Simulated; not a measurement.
Consider the redistribution: `[CH3][GeH]([OH])[BH]O` + `[SiH3][SeH]` → `[CH3][GeH]([OH])[SeH]` + `OB[SiH3]`.

Gas-phase electronic energies from the program, PBE0-D4/def2-TZVP geometries. CBS: MP2 limit from def2 TZ/QZ plus the TZ coupled-cluster correction, frozen cores. DFT in def2-TZVPP. B3LYP here is the variant with VWN-RPA as its local correlation; programs differ in this. For Ge, Se outer-core shells are correlated without core-valence functions, which leaves a few kJ/mol of doubt a bond. Scalar relativity is left out up to krypton. One conformer a species, not always the lowest.

`[CH3][GeH]([OH])[BH]O`:

Cartesian coordinates in Å:
```
C 1.041 -0.891 -1.007
Ge -0.627 -0.140 -0.327
O -1.417 -1.554 0.454
B -0.374 1.375 1.089
O 0.817 1.963 1.330
H 1.663 -1.244 -0.183
H 1.600 -0.152 -1.585
H 0.819 -1.737 -1.657
H -1.515 0.312 -1.518
H -2.264 -1.333 0.846
H -1.286 1.770 1.764
H 1.543 1.631 0.795
```

`[SiH3][SeH]`:

Cartesian coordinates in Å:
```
Si 0.304 -0.283 0.398
Se -0.766 0.022 -1.591
H 1.430 0.670 0.562
H 0.821 -1.672 0.342
H -0.628 -0.134 1.543
H -1.162 1.397 -1.256
```

`[CH3][GeH]([OH])[SeH]`:

```xyz
10

C     1.044   -0.932    0.410
Ge    0.067    0.649   -0.128
O    -1.017    0.987    1.245
Se   -1.198    0.344   -2.097
H     1.762   -1.212   -0.360
H     1.570   -0.731    1.344
H     0.346   -1.754    0.567
H     0.947    1.878   -0.436
H    -1.685    1.641    1.029
H    -1.836   -0.871   -1.574
```

`OB[SiH3]`:

Cartesian coordinates in Å:
```
O 0.624 -1.674 -0.414
B 0.080 -0.752 0.410
Si -0.236 1.130 -0.271
H 0.737 -2.538 -0.006
H -0.209 -1.070 1.537
H 0.503 2.103 0.586
H -1.685 1.467 -0.158
H 0.185 1.333 -1.684
```

| level | ΔE (kJ/mol) |
| --- | --- |
| PBE0-D4 | -14.6 |
| B3LYP-D4 | -15.3 |
| ωB97X-V | -13.1 |
| B2PLYP | -13.6 |
| r2SCAN | -14.2 |
| HF/def2-QZVPP | -15.6 |
| SCS-MP2/def2-QZVPP | -9.5 |
| MP2/CBS(def2) | -7.6 |

(1) What does CCSD(T)/CBS give? (Best estimate.)

Largest T1 diagnostic among the species: 0.014.

Results:

(1) Computed: -9.1 kJ/mol. The listed levels differ from it by -5.5, -6.2, -4.0, -4.5, -5.1, -6.5, -0.4, 1.5 kJ/mol.

CCSD(T)/CBS has its own doubt, a few kJ/mol and more with outer-core shells, so smaller differences from it don't rank the levels.

Wall-clock times of runs on species here (6 to 12 atoms): PBE0-D4/def2-TZVPP single point (4 runs), 1.4 to 4 s each on 2 to 4 threads; B3LYP-D4/def2-TZVPP single point (4 runs), 1.8 to 6.5 s each on 2 to 4 threads; wB97X-V/def2-TZVPP single point (4 runs), 3.6 to 10 s each on 2 to 4 threads; PBE0-D4/def2-TZVP relaxation (4 runs), 6.5 to 87 s each on 2 to 4 threads; PBE0-D4/def2-TZVP vibrational analysis (2 runs), 33 to 57 s each on 2 threads; CCSD(T)/def2-TZVPP single point (4 runs), 10 s to 5.4 min each on 2 to 4 threads. They ran on Arm Neoverse V1 or Arm Neoverse V2 (where recorded). Some hosts were shared, and the program was a development build.
